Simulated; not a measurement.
The numbers below are computed, except where a source is named.
Species: Fm39+. Configuration: [Kr] 4d10 4f14 5s1. Code: a radial shooting solver on a logarithmic mesh with Libxc functionals. Model: scalar-relativistic Kohn-Sham, r2SCAN, spin-polarised, spherical densities, finite nucleus; open shells are filled with parallel spins first (spin-orbit coupling, left out, can overturn this in heavy ions); meta-GGA in the generalised Kohn-Sham scheme; Fermi nuclear charge, rms radius 5.89 fm (estimated from 0.836 A^(1/3) + 0.57 fm). Some entries of the table are withheld. Estimate them.

orbital  occ.  eigenvalue (eV)  r(max) (bohr)  <r^2> (bohr^2)
1s up       1        -144087.2       0.006917       0.0002050
1s down     1        -144086.6       0.006917       0.0002050
2s up       1        -28972.77        0.04223        0.003023
2s down     1        -28972.43        0.04223        0.003023
2p up       3        -23552.85        0.03706        0.002841
2p down     3        -23552.52        0.03706        0.002841
3s up       1        -8491.714         0.1201         0.01933
3s down     1        -8491.328         0.1201         0.01933
3p up       3        -7008.791         0.1250         0.02148
3p down     3        -7008.403         0.1250         0.02148
3d up       5        -5886.654         0.1027         0.01802
3d down     5        -5886.230         0.1027         0.01802
4s up       1        -3190.702         0.2653         0.08613
4s down     1        -3189.763         0.2653         0.08610
4p up       3        -2699.502         0.2867          0.1017
4p down     3        -2698.488         0.2868          0.1016
4d up       5              (1)            (2)          0.1078
4d down     5              (3)            (4)          0.1076
4f up       7        -1832.010         0.2443         0.09780
4f down     7        -1830.808         0.2443         0.09751
5s up       1        -1588.992         0.5161          0.2987
5s down     0        -1582.096         0.5155          0.2983

Answer. 
(1) 4d up eigenvalue (eV): -2264.540
(2) 4d up r(max) (bohr): 0.2879
(3) 4d down eigenvalue (eV): -2263.315
(4) 4d down r(max) (bohr): 0.2879

The calculation behind this took 0.23 s of wall time on one thread (processor not recorded).
